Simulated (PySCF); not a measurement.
CH₄N (SMILES [CH2]N), doublet, at the geometry optimised at the base level. Base run: HF/def2-SVP, frequencies (PySCF).

The PySCF input:
```python
from pyscf import gto, scf
from pyscf.hessian import thermo

mol = gto.M(
    atom='''
C     0.110227    0.722325   -0.007603
N    -0.077937   -0.659883    0.006824
H    -0.523481   -1.007197    0.834136
H    -0.532270   -1.023149   -0.808774
H     0.474923    1.166764    0.910803
H     0.465030    1.148810   -0.938315
''',
    basis='def2-svp',
    charge=0,
    spin=1,
    verbose=3,
)

mf = scf.UHF(mol)
mf.kernel()
hess = mf.Hessian().kernel()
freq = thermo.harmonic_analysis(mf.mol, hess)
thermo.dump_normal_mode(mf.mol, freq)
th = thermo.thermo(mf, freq['freq_au'], 298.15, 101325)
thermo.dump_thermo(mf.mol, th)
```

Variants of this job, named by their change:

```tsv
change	lowest frequency (cm⁻¹, imaginary negative)	highest frequency (cm⁻¹)	ZPE (kcal/mol)	G - E (kcal/mol)	S (cal/mol/K)	symmetry number
base	443	3871	33.42	18.91	57.7	1
geometry = the start, not optimised at this level	481	3771	33.33	18.82	57.7	1
geometry = optimised, then displaced by 0.05 Å	-543	4482	34.90	20.56	56.6	1
basis, same geometry = cc-pVDZ	435	3863	33.32	18.80	57.7	1
basis, same geometry = def2-TZVP	523	3768	33.24	18.75	57.4	1
pressure (Pa) = 1000000	443	3871	33.42	20.26	53.1	1
isotope = D at atom 3	402	3824	31.22	-	-	-
rotations projected out = off	-3	3871	33.42	18.91	57.7	1
basis, same geometry = STO-3G	-92	4426	35.59	21.07	57.5	1
```

Harmonic values, unscaled, for an ideal gas; the base geometry was optimised at the base level, and rows that don't name a geometry use it.

Open shells are given as the SCF converged; they aren't shown to be the lowest states, and a large step between rows can be another state.
